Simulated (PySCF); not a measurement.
# 17O chemical shifts

Computational details: structure optimised with GFN2-xTB, GIAO PBE0/pcSseg-1 shieldings, in PySCF 2.14.0 with density-fitted response routines (averaged over atoms made equivalent by symmetry, fast rotation or ring inversion, one computed conformer, non-relativistic, gas phase).

Shieldings were converted by a linear fit to measured shifts: 17O: δ = 266.70 − 0.911σ (rms 10.7 ppm, 155 shifts, 12.2 ppm with the 3 outliers that the fit left out vs liquid water, solution or neat liquid). Occasional misses reach two or three times the rms, and more in compound classes unlike the fitted ones.

**Question.** Give the 17O shifts of `C[C@]1([SiH2]F)C[C@H](OC=O)C1`, `CC(=O)/C=C(\C)O[SiH2]CF`, `CO[Si@@H](F)[C@@H]1C[C@H]1CC=O`, `CP1CCP(C)(=O)CC1`.

**Answer.** 
```json
{"compound": "[CH3:1][C@:2]1([SiH2:3][F:4])[CH2:5][C@H:6]([O:7][CH:8]=[O:9])[CH2:10]1", "environment": "O9: ester carbonyl oxygen", "δ (ppm)": "355.1"}
{"compound": "[CH3:1][C@:2]1([SiH2:3][F:4])[CH2:5][C@H:6]([O:7][CH:8]=[O:9])[CH2:10]1", "environment": "O7: ester alkoxy oxygen", "δ (ppm)": "184.1"}
{"compound": "[CH3:1][C:2](=[O:3])/[CH:4]=[C:5](\\[CH3:6])[O:7][SiH2:8][CH2:9][F:10]", "environment": "O3: ketone oxygen", "δ (ppm)": "513.8"}
{"compound": "[CH3:1][C:2](=[O:3])/[CH:4]=[C:5](\\[CH3:6])[O:7][SiH2:8][CH2:9][F:10]", "environment": "O7: oxygen bonded to C, Si", "δ (ppm)": "94.3"}
{"compound": "[CH3:1][O:2][Si@@H:3]([F:4])[C@@H:5]1[CH2:6][C@H:7]1[CH2:8][CH:9]=[O:10]", "environment": "O10: aldehyde oxygen", "δ (ppm)": "594.9"}
{"compound": "[CH3:1][O:2][Si@@H:3]([F:4])[C@@H:5]1[CH2:6][C@H:7]1[CH2:8][CH:9]=[O:10]", "environment": "O2: oxygen bonded to C, Si", "δ (ppm)": "-1.3"}
{"compound": "CP1CCP(C)(=O)CC1", "environment": "P=O oxygen", "δ (ppm)": "45.0"}
```

**Question.** Order these by 17O shift, lowest first.
A. CC(C)OC(C)(C)C
B. O=CC1=C(Cl)C=C[C@@H]1F
C. CC1(C)C[C@@]1(F)C(=O)F

**Answer.** A (55.5 ppm, ether oxygen), C (354.1 ppm, carbonyl oxygen), B (585.5 ppm, aldehyde oxygen).

Timing: 7 timed runs behind this (PBE0/pcSseg-1 NMR shielding; inputs of 13 to 24 atoms) took 35 s to 2 min of wall time each (median 53 s), on one thread of various Arm Neoverse processors (where recorded). Some hosts were shared with other jobs.
